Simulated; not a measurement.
Reactions of C₃H₁₁BSi (`CBC[SiH2]C`).

Computed with an electronic-structure code on PBE0-D4/def2-TZVP structures; ΔE is electronic, products minus reactants. CBS: MP2 limit from def2 TZ/QZ plus the TZ coupled-cluster correction, frozen cores. This one scheme is used for every species. Functionals use def2-TZVPP. B3LYP here is the variant with VWN-RPA as its local correlation; programs differ in this. def2 core potentials past Kr. For As, Ga, Te outer-core shells are correlated without core-valence functions, which leaves a few kJ/mol of doubt a bond. Scalar relativity is left out up to krypton. Each species was taken in one conformer, which may not be the lowest.

```
                                                       reaction  HF/CBS(def2) (kJ/mol)  B3LYP-D4 (kJ/mol)  ωB97M-V (kJ/mol)  CCSD(T)/CBS(def2) (kJ/mol)
              `CBC[SiH2]C` + `NB(O)F` → `C[SiH2]B(N)F` + `CBCO`                    259                244               252                         253
`CBC[SiH2]C` + `S[SiH2][GaH2]` → `C[SiH2]S[SiH2][GaH2]` + `CBC`                    -45                -58               -56                         -59
             `CBC[SiH2]C` + fluoromethane → `C[SiH2]CF` + `CBC`                     29                 31                31                          35
                        `CBC[SiH2]C` + H–F → `CBCF` + `C[SiH3]`                     80                101               107                         120
                    `CBC[SiH2]C` + `CCS` → `CBSCC` + `C[SiH2]C`                    -75                -81               -77                         -80
                `CBC[SiH2]C` + arsine → `C[SiH2][AsH2]` + `CBC`                    -17                -16               -13                         -16
        `CBC[SiH2]C` + `BN[SiH3]` → `BN([SiH3])[SiH2]C` + `CBC`                    -40                -34               -32                         -33
     `CBC[SiH2]C` + `F[SiH](F)F` → `CB[Si](F)(F)F` + `C[SiH2]C`                     41                 38                44                          45
       `CBC[SiH2]C` + `OB(O)[TeH]` → `C[SiH2][Te]B(O)O` + `CBC`                    -59                -56               -53                         -58
                `CBC[SiH2]C` + `BOCCO` → `BOC[SiH2]C` + `CBCCO`                     45                 41                42                          44
```

Largest T1 diagnostic: 0.013, for `S[SiH2][GaH2]`.

Wall-clock times of runs on species here (2 to 16 atoms): PBE0-D4/def2-TZVPP single point (26 runs), 0.15 to 6.5 s each on 2 to 4 threads, plus one NVIDIA H100 GPU for 3 of the runs; B97M-V/def2-TZVPP single point (22 runs), 0.45 to 13 s each on 2 to 4 threads, plus one NVIDIA H100 GPU for 2 of the runs; PBE0-D4/def2-TZVP relaxation (26 runs), 0.76 to 91 s each on 2 to 4 threads, plus one NVIDIA H100 GPU for 3 of the runs; PBE0-D4/def2-TZVP vibrational analysis (22 runs), 1.2 s to 3.7 min each on 2 to 4 threads, plus one NVIDIA H100 GPU for 2 of the runs. They ran on various AMD EPYC, Arm Neoverse and Intel Xeon processors (where recorded). Some hosts and some GPUs were shared, so the times are rough. The program was a development build.
